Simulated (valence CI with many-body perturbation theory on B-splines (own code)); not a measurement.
**Energy levels of Md95+**

Computed by relativistic CI+MBPT: four valence electrons over a frozen Dirac-Fock core [He], radial functions for each j: 11 s, 11 p, 10 d, 8 f, 5 g, 2 h, with the one-electron correlation potential Σ1, the two-electron term Σ2, the three-electron term Σ3, Breit, model QED; selected CI, second order for the rest, scaled by the run's own slope (own B-spline code, finite nucleus).

The last digits are not significant, and no measured levels were compared; by estimate large intervals hold to a few tenths of a per cent, small ones and those within an open d or f shell to about a per cent. Among the levels kept, up to 1000 cm⁻¹ of a level comes from second order outside the variational space, and about a tenth of that is noise between levels of different J, which matters for small intervals.

Levels 46 to 90 of 160, with energies above the lowest level, (2s^2 2p1/2^2) J=0. "Leading %" is the weight of the configuration and term that name the level; weights of strongly mixed levels are sums over their largest components and can fall short, so below about 35 % the name and the second component can differ from the true leading terms, or belong to a minority configuration. In the jj column 3d3/2^4 stands for four electrons in 3d with j = 3/2. Lifetimes count E1, E2, E3, M1 and M2 decay at the calculated energies, and are blank where another channel may lead or the interval is too uncertain; long ones can be off by a factor of two.

```tsv
No.	Configuration	Term	J	E (× 10³ cm⁻¹)	Leading %	Leading jj	Second component	Lifetime
46	2s2p²3s	³D	3	238540	66	2s 2p1/2 2p3/2 3s (100 %)	34 % 2s2p²3s ⁵P	1.17 fs
47	2s2p²3s	³P	1	238610	62	2s 2p1/2 2p3/2 3s (99 %)	22 % 2s2p²3s ⁵P	606 as
48	2s2p²3s	³D	2	238910	38	2s 2p1/2 2p3/2 3s (100 %)	37 % 2s2p²3s ³P	625 as
49	2s2p²3p	⁵P°	1	239450	39	2s 2p1/2 2p3/2 3p1/2 (100 %)	30 % 2s2p²3p ⁵D°	1.19 fs
50	2s2p²3p	⁵D°	2	239530	44	2s 2p1/2 2p3/2 3p1/2 (100 %)	19 % 2s2p²3p ³D°	672 as
51	2s2p²3s	³D	1	239660	50	2s 2p1/2 2p3/2 3s (100 %)	44 % 2s2p²3s ¹P	499 as
52	2s2p²3s	³P	0	239680	100	2s 2p1/2 2p3/2 3s (100 %)		487 as
53	2s2p²3p	³D°	3	239750	32	2s 2p1/2 2p3/2 3p1/2 (100 %)	29 % 2s2p²3p ³F°	461 as
54	2s2p²3s	¹D	2	239800	41	2s 2p1/2 2p3/2 3s (100 %)	35 % 2s2p²3s ³P	891 as
55	2s2p²3s	³P	1	239820	76	2s 2p1/2 2p3/2 3s (100 %)	14 % 2s2p²3s ⁵P	982 as
56	2s2p²3p	³P°	2	240430	44	2s 2p1/2 2p3/2 3p1/2 (100 %)	14 % 2s2p²3p ³D°	592 as
57	2s2p²3p	³D°	1	240770	58	2s 2p1/2 2p3/2 3p1/2 (100 %)	7 % 2s2p²3p ⁵D°	422 as
58	2s2p²3p	³F°	2	240780	43	2s 2p1/2 2p3/2 3p1/2 (100 %)	22 % 2s2p²3p ¹D°	667 as
59	2s2p²3p	³P°	0	240780	50	2s 2p1/2 2p3/2 3p1/2 (100 %)	27 % 2s2p²3p ⁵D°	388 as
60	2s2p²3p	¹P°	1	241540	29	2s 2p1/2 2p3/2 3p1/2 (99 %)	20 % 2s2p²3p ³D°	536 as
61	2p³3s	³P°	2	243750	49	2p1/2^2 2p3/2 3s (99 %)	23 % 2p³3s ⁵S°	1.13 fs
62	2p³3s	¹P°	1	243870	33	2p1/2^2 2p3/2 3s (98 %)	27 % 2p³3s ³D°	583 as
63	2p³3p	³D	2	244870	26	2p1/2^2 2p3/2 3p1/2 (99 %)	20 % 2p³3p ³F	278 as
64	2p³3p	³P	1	244880	33	2p1/2^2 2p3/2 3p1/2 (99 %)	19 % 2p³3p ⁵P	275 as
65	2s²2p4s	³P°	0	244970	100	2s^2 2p1/2 4s (100 %)		1.25 fs
66	2s²2p4s	³P°	1	244980	67	2s^2 2p1/2 4s (100 %)	33 % 2s²2p4s ¹P°	1.14 fs
67	2s²2p4p	³D	1	245440	74	2s^2 2p1/2 4p1/2 (100 %)	22 % 2s²2p4p ¹P	1.99 fs
68	2s²2p4p	³P	0	245650	67	2s^2 2p1/2 4p1/2 (100 %)	33 % 2s²2p4p ¹S	2.04 fs
69	2s2p²4s	⁵P	1	248860	38	2s 2p1/2^2 4s (100 %)	33 % 2s2p²4s ³S	1.20 fs
70	2s2p²4s	³P	0	249010	67	2s 2p1/2^2 4s (100 %)	33 % 2s2p²4s ¹S	1.20 fs
71	2s2p²4p	³P°	0	249350	55	2s 2p1/2^2 4p1/2 (100 %)	38 % 2s2p²4p ⁵D°	1.96 fs
72	2s2p²4p	³P°	1	249360	33	2s 2p1/2^2 4p1/2 (100 %)	19 % 2s2p²4p ⁵D°	718 as
73	2s²2p4p	³P	1	251850	49	2s^2 2p1/2 4p3/2 (98 %)	29 % 2s²2p4p ³S	5.43 fs
74	2s²2p4p	³D	2	251860	50	2s^2 2p1/2 4p3/2 (100 %)	33 % 2s²2p4p ¹D	5.41 fs
75	2s²2p3p	³D	3	252010	99	2s^2 2p3/2 3p3/2 (99 %)		12.4 fs
76	2s²2p3p	¹P	1	252030	54	2s^2 2p3/2 3p3/2 (98 %)	36 % 2s²2p3p ³S	12.6 fs
77	2s²2p4d	³F°	2	252160	75	2s^2 2p1/2 4d3/2 (100 %)	20 % 2s²2p4d ¹D°	1.25 fs
78	2s²2p4d	³D°	1	252250	50	2s^2 2p1/2 4d3/2 (100 %)	33 % 2s²2p4d ¹P°	267 as
79	2s²2p3p	³P	2	252400	65	2s^2 2p3/2 3p3/2 (99 %)	33 % 2s²2p3p ¹D	12.2 fs
80	2s²2p3p	¹S	0	252750	66	2s^2 2p3/2 3p3/2 (99 %)	33 % 2s²2p3p ³P	10.0 fs
81	2s²2p3d	³D°	2	253070	52	2s^2 2p3/2 3d3/2 (98 %)	21 % 2s²2p3d ¹D°	152 as
82	2s²2p3d	³F°	3	253130	51	2s^2 2p3/2 3d3/2 (95 %)	36 % 2s²2p3d ¹F°	205 as
83	2s²2p3d	³P°	1	253220	54	2s^2 2p3/2 3d3/2 (99 %)	39 % 2s²2p3d ³D°	132 as
84	2s²2p3d	³P°	0	253320	99	2s^2 2p3/2 3d3/2 (99 %)		165 as
85	2s²2p4d	³P°	2	253680	48	2s^2 2p1/2 4d5/2 (100 %)	35 % 2s²2p4d ³D°	378 as
86	2s²2p4d	³F°	3	253710	43	2s^2 2p1/2 4d5/2 (96 %)	32 % 2s²2p4d ¹F°	261 as
87	2s²2p4f	³G	3	253810	73	2s^2 2p1/2 4f5/2 (100 %)	19 % 2s²2p4f ¹F	842 as
88	2s²2p4f	³F	2	253820	44	2s^2 2p1/2 4f5/2 (100 %)	33 % 2s²2p4f ¹D	793 as
89	2s²2p4f	³G	4	254500	42	2s^2 2p1/2 4f7/2 (100 %)	33 % 2s²2p4f ¹G	844 as
90	2s²2p4f	³D	3	254500	54	2s^2 2p1/2 4f7/2 (100 %)	30 % 2s²2p4f ³F	840 as
```

The calculation behind this took 76 s on one thread of AMD EPYC 7R43 (Zen 3). The host was shared with other jobs, which can slow a run.
